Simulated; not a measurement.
`[CH3][GeH]([F])[Br]` + `N=C=O` → `[CH3][GeH]([F])[N]=C=O` + HBr at 298.15 K and 1 bar (ligand exchange at a Ge–Br bond).

Computed with an electronic-structure code on PBE0-D4/def2-TZVP structures; ΔE is electronic, products minus reactants. CCSD(T)/CBS is the MP2 limit (def2-TZVPP, def2-QZVPP) plus CCSD(T) − MP2 in def2-TZVPP, frozen cores. This one scheme is used for every species. For Br, Ge outer-core shells are correlated without core-valence functions, which leaves a few kJ/mol of doubt a bond. Scalar relativity is left out up to krypton. One conformer a species, not always the lowest.

| species | CCSD(T)/CBS energy (Eh) | H − E (kJ/mol) | S (J/(mol·K)) |
| --- | --- | --- | --- |
| `[CH3][GeH]([F])[Br]` | -4789.77492 | 145.3 | 347.2 |
| `N=C=O` | -168.51995 | 67.5 | 238.3 |
| `[CH3][GeH]([F])[N]=C=O` | -2384.36410 | 183.1 | 386.4 |
| HBr | -2573.91920 | 24.6 | 198.6 |

H − E and S are ideal-gas, rigid-rotor, harmonic terms from PBE0-D4/def2-TZVP, for one conformer and one mirror image of each species. 1 Eh = 2625.50 kJ/mol, R = 8.31446 J/(mol·K).

Q: By hand: ΔE, ΔH, ΔS and ΔG.

A: ΔE = (-2384.36410) + (-2573.91920) − (-4789.77492) − (-168.51995) = 0.01157 Eh = 30.4 kJ/mol. Δ(H − E) = 183.1 + 24.6 − 145.3 − 67.5 = -5.1, so ΔH = 25.3 kJ/mol. ΔS = 386.4 + 198.6 − 347.2 − 238.3 = -0.5 J/(mol·K). ΔG = 25.3 − 298.15 × (-0.5)/1000 = 25.4 kJ/mol.

Q: By hand: the equilibrium constant, and the temperature at which ΔG would vanish if ΔH and ΔS stayed fixed.

A: log₁₀ K = −ΔG/(RT ln 10) = -4.4. ΔH and −TΔS have one sign here, so there is no such temperature. One of them is within its doubt of zero, so this could turn.

The number of gas molecules stays the same, so ΔS is small and ΔH decides. A doubt of 5 kJ/mol in ΔE shifts log₁₀ K by 0.9 here. Other conformers and mirror images would add mixing entropy, several J/(mol·K) or more a flexible species. Modes under 60 cm⁻¹, often nearly free rotors, make the harmonic entropy too high. These are equilibria of isolated gas molecules and say nothing of rates. Largest T1 diagnostic: 0.018 (customary marks: 0.02 for closed shells, 0.045 for open ones).

Wall times of runs on species here (2 to 10 atoms): PBE0-D4/def2-TZVPP single point (4 runs), 0.5 to 3.5 s each on 2 to 4 threads; CCSD(T)/def2-QZVPP single point (2 runs), 6.5 to 28 s each on 2 threads; PBE0-D4/def2-TZVP relaxation (4 runs), 2.5 s to 2.7 min each on 2 to 4 threads; MP2/def2-QZVPP single point (2 runs), 17 to 29 s each on 4 threads; PBE0-D4/def2-TZVP vibrational analysis (4 runs), 3.5 s to 3.3 min each on 2 to 4 threads; CCSD(T)/def2-TZVPP single point (4 runs), 0.89 s to 6.2 min each on 2 to 4 threads. They ran on AMD EPYC 7R13 or Arm Neoverse V2 (where recorded). Some hosts were shared, so the times are rough. The program was a development build.
